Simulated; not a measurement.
`C[O][MgH]` and `C[O][ZnH]` differ in one element.

PBE0-D4/def2-TZVP geometries, multiplicity 1.

Outer-core shells of Mg are correlated without core-valence functions. Scalar relativity is left out up to krypton.

```json
{"property": "zero-point energy (PBE0-D4/def2-TZVP) / kJ/mol", "`C[O][MgH]`": "121.1"}
{"property": "HOMO energy (PBE0/def2-TZVPP) / eV", "`C[O][MgH]`": "-7.10"}
{"property": "HOMO–LUMO gap (PBE/def2-TZVPP) / eV", "`C[O][MgH]`": "4.30"}
{"property": "vertical ionisation energy (CCSD(T)/def2-TZVPP) / eV", "`C[O][MgH]`": "9.67"}
{"property": "HOMO–LUMO gap (PBE0/def2-TZVPP) / eV", "`C[O][MgH]`": "6.52"}
{"property": "LUMO energy (PBE/def2-TZVPP) / eV", "`C[O][MgH]`": "-1.32"}
```

Give the same properties after the change, and the shifts. (Best estimate.)

Computed: 
```tsv
property	`C[O][ZnH]`	shift
zero-point energy (PBE0-D4/def2-TZVP) / kJ/mol	124.6	3.5
HOMO energy (PBE0/def2-TZVPP) / eV	-7.29	-0.19
HOMO–LUMO gap (PBE/def2-TZVPP) / eV	4.67	0.37
vertical ionisation energy (CCSD(T)/def2-TZVPP) / eV	9.75	0.08
HOMO–LUMO gap (PBE0/def2-TZVPP) / eV	6.89	0.37
LUMO energy (PBE/def2-TZVPP) / eV	-1.16	0.16
```

With PBE0 the HOMO falls by 0.19 eV and the LUMO rises by 0.17 eV, so the gap widens by about 0.36 eV. PBE moves the HOMO by -0.21 eV and ωB97M-V by -0.16 eV.

Wall-clock times of runs on species here (7 atoms): PBE0-D4/def2-TZVPP single point (2 runs), 1.6 to 2 s each; wB97M-V/def2-TZVPP single point (2 runs), 6.5 to 7 s each; PBE0-D4/def2-TZVP relaxation (2 runs), 11 to 15 s each; PBE0-D4/def2-TZVP vibrational analysis (2 runs), 50 to 59 s each. They ran on 2 threads of AMD EPYC 7R13 (where recorded). Some hosts were shared, so the times are rough. The program was a development build.
